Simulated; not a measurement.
A set of 12 reactions (β-hydride elimination), with CCSD(T)/CBS values in kJ/mol:

```tsv
reaction	ΔE
`CO[SiH]([SiH3])S` → `[SiH3][SiH2]S` + `C=O`	208.5
`CO[Si](O)(F)F` → `O[SiH](F)F` + `C=O`	220.5
`CO[SiH2][SnH3]` → `[SiH3][SnH3]` + `C=O`	185.3
`C[NH][GaH][SH]` → `[SH][GaH2]` + `C=N`	170.3
`CC[SiH2][AlH2]` → `[AlH2][SiH3]` + `C=C`	131.7
`C[CH2][SbH][OH]` → `[OH][SbH2]` + `C=C`	135.0
`CO[SiH2][O][GeH3]` → `[SiH3][O][GeH3]` + `C=O`	218.8
`CC[Te]B(O)O` → `OB(O)[TeH]` + `C=C`	121.4
`C[O][Ge]([F])([F])[F]` → `[F][GeH]([F])[F]` + `C=O`	140.5
`C[NH][GeH2][OH]` → `[OH][GeH3]` + `C=N`	145.0
`CCBO` → `BO` + `C=C`	144.7
`CCOBCl` → `BCl` + `CC=O`	232.9
```

Gas-phase electronic energies from the program, PBE0-D4/def2-TZVP geometries. CCSD(T)/CBS is the MP2 limit (def2-TZVPP, def2-QZVPP) plus CCSD(T) − MP2 in def2-TZVPP, frozen cores. This one scheme is used for every species. Functionals use def2-TZVPP. B3LYP here is the variant with VWN-RPA as its local correlation; programs differ in this. def2 core potentials past Kr. For Ga, Ge, Sb, Sn, Te outer-core shells are correlated without core-valence functions, which leaves a few kJ/mol of doubt a bond. Scalar relativity is left out up to krypton. One conformer a species, not always the lowest.

Question: Give the mean, mean absolute and largest difference (level minus CCSD(T)/CBS, kJ/mol) for: r2SCAN-D4, B3LYP-D4, ωB97M-V, B2PLYP, PBE, r2SCAN, PBE0, B3LYP, HF/def2-TZVPP, MP2/def2-TZVPP, HF/def2-QZVPP, MP2/def2-QZVPP, SCS-MP2/def2-QZVPP, MP2/CBS(def2). (Estimate.)

Answer: the program gave:
```
             level   mean  mean absolute  largest
         r2SCAN-D4    4.9            4.9     13.0
          B3LYP-D4   -8.6            8.6    -12.2
           ωB97M-V   -0.4            2.6     -6.3
            B2PLYP  -11.8           11.8    -14.3
               PBE  -11.3           12.2    -20.3
            r2SCAN    2.4            2.9     11.2
              PBE0    1.5            3.5     15.2
             B3LYP  -22.5           22.5    -29.1
     HF/def2-TZVPP  -27.4           27.4    -43.0
    MP2/def2-TZVPP    6.7            6.7     12.4
     HF/def2-QZVPP  -27.3           27.3    -43.7
    MP2/def2-QZVPP    9.6            9.6     14.6
SCS-MP2/def2-QZVPP   -3.3            3.3     -7.2
     MP2/CBS(def2)   11.8           11.8     16.9
```

The largest T1 diagnostic in the set is 0.015, for `C=O` (customary mark 0.02).

CCSD(T)/CBS is a level of theory with its own doubt, and the functionals carry their triple-zeta basis error, so these figures describe this set and don't rank the functionals.

Wall-clock times of runs on species here (4 to 13 atoms): PBE0-D4/def2-TZVPP single point (28 runs), 0.35 to 24 s each on 2 to 4 threads, plus one NVIDIA H100 GPU for 2 of the runs; B97M-V/def2-TZVPP single point (22 runs), 1.1 to 41 s each on 2 to 4 threads; MP2/def2-QZVPP single point (20 runs), 4.6 s to 1.8 min each on 2 to 4 threads, plus one NVIDIA H100 GPU for 3 of the runs; PBE0-D4/def2-TZVP vibrational analysis (21 runs), 3.1 s to 10 min each on 2 to 4 threads. They ran on various AMD EPYC, Arm Neoverse and Intel Xeon processors (where recorded). Some hosts and some GPUs were shared, so the times are rough. The program was a development build.
